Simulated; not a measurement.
Consider the formal exchange of groups at a C–Si bond: `C[SiH](C)[SiH2]F` + `C[CH2][InH2]` → `C[CH](C)[InH2]` + `C[SiH2][SiH2]F`.

Gas-phase electronic energies from the program, PBE0-D4/def2-TZVP geometries. CCSD(T)/CBS adds triple-zeta CCSD(T) − MP2 to the extrapolated MP2 energy (def2 sets, frozen cores). DFT in def2-TZVPP. Elements past krypton have def2 core potentials. For In outer-core shells are correlated without core-valence functions, which leaves a few kJ/mol of doubt a bond. One conformer a species, not always the lowest.

Question: Is it downhill or uphill in electronic energy at CCSD(T)/CBS, and by how much? (Estimate.)

Answer: the program gave: Uphill: ΔE = +45.7 kJ/mol.

Question: What do these levels give: revPBE-D4, B97M-V, B2PLYP, r2SCAN, r2SCAN0, CCSD(T)/def2-SVP? (Best estimate.)

Answer: Computed: revPBE-D4 46.9, B97M-V 50.4, B2PLYP 49.1, r2SCAN 51.0, r2SCAN0 51.4, CCSD(T)/def2-SVP 35.0 kJ/mol.

Largest T1 diagnostic among the species: 0.012.

At CCSD(T), def2-SVP lies −10.7 kJ/mol from the extrapolated value and def2-TZVPP +0.3 kJ/mol. Leaving LDA and LC-ωPBE aside and taking each functional with its dispersion term where it has one, the values, not all of them listed here, spread over 4.7 kJ/mol, from revPBE-D4 to r2SCAN0-D4. LDA lies −4.5 kJ/mol from PBE without D4.

Wall-clock times of runs on species here (10 to 14 atoms): LC-wPBE/def2-TZVPP single point (3 runs), 2.3 to 8 s each; PBE0-D4/def2-TZVP vibrational analysis (4 runs), 91 s to 10 min each. They ran on 2 to 4 threads of AMD EPYC 7B13 or Arm Neoverse N1 (where recorded). Some hosts were shared, and the program was a development build.
